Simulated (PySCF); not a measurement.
A series of derivatives of [GeH3][NH][GeH3]

Parent skeleton `[GeH3:1][NH:2][GeH3:3]`; one hydrogen on atom 1 is replaced by X. Hydrogens on one atom are averaged.

[PySCF: shielding tensors at PBE0/pcSseg-1 (GIAO); geometry: PBE0-D3(BJ)/def2-SVP; no solvent; single conformer; non-relativistic; equivalent nuclei averaged]

Scale: ⁷³Ge (σ = 1330.28 ppm) vs GeMe4; NH3 for ¹⁵N (σ = 265.67 ppm); ¹H (σ = 31.27 ppm) against TMS (reference shieldings calculated alike).

Parent (X = H): Ge1 -125.3, N2 -15.8, Ge3 -125.3, H(Ge1) 4.77, H(Ge3) 4.77 ppm. Effects are Δδ = δ(X) − δ(H), positive for deshielding.

**Question.** Order these by the shift of Ge1, most shielded first.
A. X = CH=NMe
B. X = propynyl
C. X = CH2CN
D. X = CHCl2
E. X = C(S)CH3

**Answer.** B (+4.6 ppm), E (+42.8 ppm), A (+49.3 ppm), C (+66.3 ppm), D (+74.0 ppm).

Experimental scales use liquid or dissolved standards, which lie at an offset from isolated NH3 (liquid NH3: subtract about 20 ppm). Unscaled 15N shifts of sp2 nitrogen come out 20 to 40 ppm too high even then.

Run times: 6 timed runs behind this (PBE0/pcSseg-1 NMR shielding; inputs of 10 to 16 atoms) took 9.3 to 47 s of wall time each (median 32 s), on one thread of Intel Xeon Platinum 8259CL (where recorded). Some hosts were shared, so the times are rough.
